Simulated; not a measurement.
The numbers below are computed, except where a source is named.
Pt III, configuration [Kr] 4d10 4f14 5s2 5p5.5 5d8 6d0.5 (fractional occupations, a model configuration).

Code: a radial shooting solver on a logarithmic mesh with Libxc functionals. Model: Dirac Kohn-Sham, SOGGA, spin-unpolarised, spherical densities, finite nucleus; open shells fill j = l - 1/2 first; Fermi nuclear charge, rms radius 5.427 fm.

Energy parts (Ry):
| part | energy |
|---|---|
| total | -36869.6931 |
| kinetic | 42154.3279 |
| electron-nucleus | -92553.0203 |
| Hartree | 14229.8980 |
| exchange-correlation | -700.8987 |

Orbitals (lengths in bohr, moments of r in powers of bohr):
\begin{tabular}{lrrrr}
orbital & occ. & eigenvalue (Ry) & <r> & <1/r> \\ \hline
1s1/2 & 2 & -5752.789 & 0.01716 & 93.86 \\
2s1/2 & 2 & -1011.497 & 0.07172 & 23.03 \\
2p1/2 & 2 & -969.9265 & 0.05907 & 23.00 \\
2p3/2 & 4 & -842.9255 & 0.06750 & 18.86 \\
3s1/2 & 2 & -239.0172 & 0.1866 & 8.453 \\
3p1/2 & 2 & -220.2749 & 0.1768 & 8.370 \\
3p3/2 & 4 & -192.3603 & 0.1923 & 7.293 \\
3d3/2 & 4 & -161.0057 & 0.1676 & 7.192 \\
3d5/2 & 6 & -154.9867 & 0.1724 & 6.944 \\
4s1/2 & 2 & -52.83248 & 0.4151 & 3.573 \\
4p1/2 & 2 & -44.86903 & 0.4179 & 3.464 \\
4p3/2 & 4 & -38.21486 & 0.4519 & 3.090 \\
4d3/2 & 4 & -25.13694 & 0.4618 & 2.885 \\
4d5/2 & 6 & -23.89914 & 0.4730 & 2.798 \\
5s1/2 & 2 & -9.33530 & 0.9502 & 1.439 \\
4f5/2 & 6 & -7.18643 & 0.5120 & 2.409 \\
4f7/2 & 8 & -6.93222 & 0.5192 & 2.375 \\
5p1/2 & 2 & -6.77906 & 1.028 & 1.313 \\
5p3/2 & 3.5 & -5.66064 & 1.124 & 1.178 \\
5d3/2 & 4 & -2.23673 & 1.486 & 0.8783 \\
5d5/2 & 4 & -2.11933 & 1.535 & 0.8477 \\
6d3/2 & 0.5 & -0.60482 & 4.878 & 0.2560 \\
6d5/2 & 0 & -0.59505 & 4.965 & 0.2518 \\
\end{tabular}

The highest occupied level is 6d3/2 at -8.229 eV. The electron density at the nucleus is 1.971e+06 e/bohr^3.

Timing: the calculation behind this took 0.18 s of wall time on one thread (processor not recorded).
